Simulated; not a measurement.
C₂H₄N (SMILES [CH-]1CN1), charge -1, singlet, geometry from GFN2-xTB (a gas-phase anion, which may not be bound at this level). Base run: MP2/STO-3G run with an electronic-structure code.

Here is a job for the program.
Input:
```yaml
crystal:
  periodic: [false, false, false]
  atoms:
    - {symbol: C, position_ang: [-0.16079522, -0.43123962, 0.82496890]}
    - {symbol: N, position_ang: [-0.04690199, 0.84606507, 0.03823031]}
    - {symbol: C, position_ang: [-0.06119334, -0.43157791, -0.65959021]}
    - {symbol: H, position_ang: [0.89857707, 1.26186457, 0.00389369]}
    - {symbol: H, position_ang: [-0.96343833, -0.59326471, -1.26661453]}
    - {symbol: H, position_ang: [0.87775281, -0.71036885, 1.24431280]}
    - {symbol: H, position_ang: [0.84735364, -0.70378134, -1.24147629]}
basis:
  gaussian:
    orbitals: STO-3G
total_charge: -1
magnetization: {spin_polarized: false}
correlation: {method: mp2}
```

Task: The base was run again with changes. Order these runs by total energy, lowest first: electrons = all | reference functional = pbe0 | method = bccd_t.

Result: method = bccd_t (ΔE vs base (mEh) -44.954), reference functional = pbe0 (ΔE vs base (mEh) -3.243), electrons = all (ΔE vs base (mEh) -1.051)

A gas-phase anion may not be bound at this level; its values then depend on the basis.
